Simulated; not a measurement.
Pm XLIX, 13 electrons, occupied as [Ne] 3s2 3p1 (the NIST ground configuration).

Method: Dirac Kohn-Sham, LDA (Slater exchange, Perdew-Wang correlation), spin-unpolarised, spherical densities, finite nucleus; open shells fill j = l - 1/2 first; Fermi nuclear charge, rms radius 4.962 fm; computed with a radial shooting solver on a logarithmic mesh with Libxc functionals.

Energy parts (hartree):
total: -7720.2073
kinetic: 8492.7179
electron-nucleus: -16916.4598
Hartree: 815.1909
exchange-correlation: -111.6563

Orbitals (lengths in bohr, moments of r in powers of bohr; <r^-3> diverges for s and p1/2; r(90%) holds 90 % of the orbital's charge):
| orbital | occ. | eigenvalue (hartree) | <r> | r(90%) | <r^4> | <r^-3> | small-component weight |
|---|---|---|---|---|---|---|---|
| 1s1/2 | 2 | -1775.315 | 0.02319 | 0.0419 | 1.417e-06 | - | 5.13e-02 |
| 2s1/2 | 2 | -385.9082 | 0.09705 | 0.150 | 0.0002122 | - | 1.16e-02 |
| 2p1/2 | 2 | -373.5395 | 0.08112 | 0.133 | 0.0001306 | - | 1.15e-02 |
| 2p3/2 | 4 | -352.3059 | 0.08735 | 0.141 | 0.0001651 | 8681 | 1.08e-02 |
| 3s1/2 | 2 | -155.8169 | 0.2342 | 0.340 | 0.005715 | - | 4.50e-03 |
| 3p1/2 | 1 | -151.4152 | 0.2210 | 0.328 | 0.004862 | - | 4.45e-03 |
| 3p3/2 | 0 | -145.8644 | 0.2302 | 0.341 | 0.005646 | 2353 | 4.27e-03 |
| 3d3/2 | 0 | -139.8224 | 0.1983 | 0.302 | 0.003388 | 412.7 | 4.09e-03 |
| 3d5/2 | 0 | -138.4759 | 0.2012 | 0.305 | 0.003550 | 371.7 | 4.04e-03 |
| 4s1/2 | 0 | -83.21778 | 0.4340 | 0.611 | 0.06182 | - | 2.37e-03 |
| 4p1/2 | 0 | -81.36108 | 0.4236 | 0.603 | 0.05801 | - | 2.34e-03 |
| 4p3/2 | 0 | -79.14784 | 0.4360 | 0.620 | 0.06477 | 950.4 | 2.27e-03 |
| 4f5/2 | 0 | -74.65355 | 0.3583 | 0.520 | 0.03035 | 48.80 | 2.09e-03 |
| 4f7/2 | 0 | -74.42873 | 0.3601 | 0.522 | 0.03084 | 47.55 | 2.08e-03 |

The highest occupied level is 3p1/2 at -4120.2 eV. The density falls to 0.001 e/bohr^3 at r = 0.65 bohr. For comparison, the ionisation energy in NIST's Atomic Spectra Database is 4166 eV (theoretical). In exact Kohn-Sham theory the highest level is minus the ionisation energy, but local and semilocal functionals leave it too shallow, through self-interaction and a potential that decays too fast; potentials with the right tail come closer. The electron density at the nucleus is 4.926e+05 e/bohr^3.

Beside tabulated values, note that spin-unpolarised runs miss the spin-polarisation part of the exchange energy of open shells.

The calculation behind this took 0.09 s of wall time on one thread (processor not recorded).
